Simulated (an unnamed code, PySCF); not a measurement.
C₃H₈N, SMILES [CH2]C(C)N, multiplicity 2. Atoms are numbered in the order given.

```xyz
12

C     -0.6269     1.2964     0.1632
C     -0.0362    -0.0594     0.3657
C      1.4229    -0.1247    -0.0577
N     -0.7856    -1.1028    -0.3520
H     -0.3771     1.8718    -0.7350
H     -1.4862     1.6281     0.7534
H     -0.0973    -0.3208     1.4371
H      2.0376     0.5811     0.5198
H      1.5275     0.1363    -1.1247
H      1.8150    -1.1424     0.0815
H     -0.7949    -0.8786    -1.3483
H     -1.7624    -1.0877    -0.0601
```
Charge 0, spin multiplicity 2.

Geometry optimised at PBE0-D3(BJ)/def2-SVP. The isomer is the one that the SMILES or the coordinates give; other isomers of the formula were not compared. The values are those of a single conformer.

Two levels are set side by side: PBE-D3(BJ)/def2-SVP (unnamed code) and PBE0-D3(BJ)/def2-SVP (unnamed code). Each level has its own optimised geometry; the coordinates shown are those of the second. Frequencies come from the Hessian of PySCF at each geometry. Differences are taken from unrounded values.

```
quantity                            PBE0-D3(BJ)
----------------------------------  -----------
mean bond length (Å)                      1.193
bond C1–C2 (Å)                            1.493
bond C2–C3 (Å)                            1.521
bond C2–N4 (Å)                            1.471
bond C1–H5 (Å)                            1.096
bond C1–H6 (Å)                            1.094
bond C2–H7 (Å)                            1.105
bond C3–H8 (Å)                            1.100
bond C3–H9 (Å)                            1.103
bond C3–H10 (Å)                           1.099
bond N4–H11 (Å)                           1.021
bond N4–H12 (Å)                           1.020
highest harmonic wavenumber (cm⁻¹)         3597
mean harmonic wavenumber (cm⁻¹)            1558
zero-point energy (kcal/mol)              66.80
```

Problem. What does PBE-D3(BJ) give, and how far is it from PBE0-D3(BJ)? (The exact figures need the calculation; the answer reports its results.)

Solution. 
```tsv
quantity	PBE-D3(BJ)	PBE-D3(BJ) minus PBE0-D3(BJ)
mean bond length (Å)	1.202	0.009
bond C1–C2 (Å)	1.494	0.002
bond C2–C3 (Å)	1.529	0.008
bond C2–N4 (Å)	1.491	0.020
bond C1–H5 (Å)	1.104	0.008
bond C1–H6 (Å)	1.102	0.008
bond C2–H7 (Å)	1.113	0.008
bond C3–H8 (Å)	1.108	0.008
bond C3–H9 (Å)	1.112	0.008
bond C3–H10 (Å)	1.108	0.008
bond N4–H11 (Å)	1.032	0.011
bond N4–H12 (Å)	1.030	0.011
highest harmonic wavenumber (cm⁻¹)	3454	-144
mean harmonic wavenumber (cm⁻¹)	1508	-50
zero-point energy (kcal/mol)	64.68	-2.13
```

Exact exchange shortens and stiffens bonds; PBE has none. Differences between two approximate levels are no errors against the true value.
